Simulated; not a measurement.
Results of a calculation; reference values are marked as such.
Problem. The mean radii <r> (bohr) of the occupied orbitals of an atom or ion are listed with their occupations. Code: a radial shooting solver on a logarithmic mesh with Libxc functionals. Model: non-relativistic Kohn-Sham, r2SCAN, spin-polarised, spherical densities, point nucleus; meta-GGA in the generalised Kohn-Sham scheme.

| orbital | occ. | <r> |
|---|---|---|
| 1s up | 1 | 0.01511 |
| 1s down | 1 | 0.01511 |
| 2s up | 1 | 0.06305 |
| 2s down | 1 | 0.06305 |
| 2p up | 3 | 0.05313 |
| 2p down | 3 | 0.05313 |
| 3s up | 1 | 0.1559 |
| 3s down | 1 | 0.1559 |
| 3p up | 3 | 0.1476 |
| 3p down | 3 | 0.1476 |
| 3d up | 5 | 0.1275 |
| 3d down | 5 | 0.1275 |
| 4s up | 1 | 0.3272 |
| 4s down | 1 | 0.3272 |
| 4p up | 3 | 0.3254 |
| 4p down | 3 | 0.3254 |
| 4d up | 5 | 0.3189 |
| 4d down | 5 | 0.3189 |
| 4f up | 7 | 0.3004 |
| 4f down | 7 | 0.3004 |
| 5s up | 1 | 0.6618 |
| 5s down | 1 | 0.6606 |
| 5p up | 3 | 0.6844 |
| 5p down | 3 | 0.6832 |
| 5d up | 5 | 0.7434 |
| 5d down | 5 | 0.7426 |
| 6s up | 1 | 1.445 |
| 6s down | 1 | 1.464 |
| 6p up | 3 | 1.582 |
| 6p down | 3 | 1.604 |
| 5f up | 7 | 0.9541 |
| 5f down | 3 | 0.9653 |

Name the element and its charge. Open shells, if any, are filled with parallel spins first.

Solution. Z = 100, fermium, charge +4: Fm4+ in [Rn] 5f10. The 1s radius gives Z: for a bare nucleus <r> = 1.5/Z, 0.015 bohr for Z = 100, and screening makes it slightly larger (0.01511 here). The occupations add up to 96, and the charge is Z minus that.

The calculation behind this took 0.33 s (wall time) on one thread (processor not recorded).
